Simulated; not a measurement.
Someone proposes this structure and relaxes it. Ga2Cl4, start arrangement: two intended bridges, planar ring.

```xyz
6

Ga     0.0000     0.0000    -1.6800
Ga     0.0000     0.0000     1.6800
Cl     0.0000     0.0000    -3.9200
Cl     0.0000     0.0000     3.9200
Cl     1.7407     0.0000     0.0000
Cl    -1.7407     0.0000     0.0000
```
Charge 0, spin multiplicity 1.

**Question.** What does the optimisation end at, by PBE0-D3(BJ)/def2-TZVP, restricted as run?

**Answer.** After 7 energy evaluations the energy has fallen by 37.56 kJ/mol and the network of the start is kept, and the end is planar, 6 bonds (2 Cl with 1 neighbour, 2 Cl with 2 neighbours, 2 Ga with 3 neighbours). The end point (D2h): saddle of order 4 or more (295i, 92i, 49i, 44i, 30i cm⁻¹; values under 40i may be noise). The lowest imaginary mode moves mainly Cl6, Cl5. The symmetry of the start probably held the run here.
Pushed off the saddle, the structure relaxes by a further 229.4 kJ/mol and now it ends as separated Cl3Ga + ClGa (closest contact Ga1···Cl5 4.1 Å), SMILES [Cl][Ga].[Cl][Ga]([Cl])[Cl]. No longer counted as bonds: Ga1–Cl5 (2.47 → 4.10 Å), Ga1–Cl6 (2.47 → 4.10 Å). The end point (C2v): not converged to a minimum (a soft mode at 17i cm⁻¹ is left).

Final geometry:
```xyz
6

Ga     0.0000     0.0000    -2.7570
Ga     0.0000     0.0000     1.9642
Cl     0.0000     0.0000    -4.9779
Cl     0.0000     0.0000     4.0740
Cl     1.8310     0.0000     0.9094
Cl    -1.8310     0.0000     0.9094
```

Another start of this set ends 61.0 kJ/mol lower at this level ([Cl][Ga]([Cl])[Ga]([Cl])[Cl]; D2d). At the end point: Distances between the pieces and their soft modes are only loosely converged. Bonds are judged by distance (1.2 times the sum of covalent radii, 1.32 for bridging hydrogen, 1.5 where pieces are held stiffly; atoms across a flat four-ring of two O, N, S or halogen bridges, and doubly bridged s-block atoms, are not joined).

The first relaxation and Hessian took about 5 core-minutes (a rough figure).
